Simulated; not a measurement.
The numbers below are computed, except where a source is named.
Species: H. Configuration: 1s1 (the NIST ground configuration).

Level of theory: non-relativistic Kohn-Sham, RPBE, spin-polarised, spherical densities, point nucleus; open shells are filled with parallel spins first (a radial shooting solver on a logarithmic mesh with Libxc functionals).

Energy parts (eV):
total: -13.749
kinetic: 13.608
electron-nucleus: -27.195
Hartree: 8.394
exchange-correlation: -8.557

Orbitals (lengths in bohr, moments of r in powers of bohr; r(max) is where P^2 peaks):
| orbital | occ. | eigenvalue (eV) | <1/r> | <r^4> | r(max) |
|---|---|---|---|---|---|
| 1s up | 1 | -7.6455 | 0.9994 | 28.31 | 0.9786 |

The highest occupied level is 1s up at -7.645 eV. The electron density at the nucleus is 0.3328 e/bohr^3. For comparison, the ionisation energy in NIST's Atomic Spectra Database is 13.598 eV (theoretical). In exact Kohn-Sham theory the highest level is minus the ionisation energy, but local and semilocal functionals leave it too shallow, through self-interaction and a potential that decays too fast; potentials with the right tail come closer. Spin moment in Bohr magnetons: 1. The spin density at the nucleus is 0.3328 e/bohr^3 (1s 0.3328), a Fermi contact field of 17.4 T.

The calculation behind this took 0.07 s (wall time) on one thread (processor not recorded).
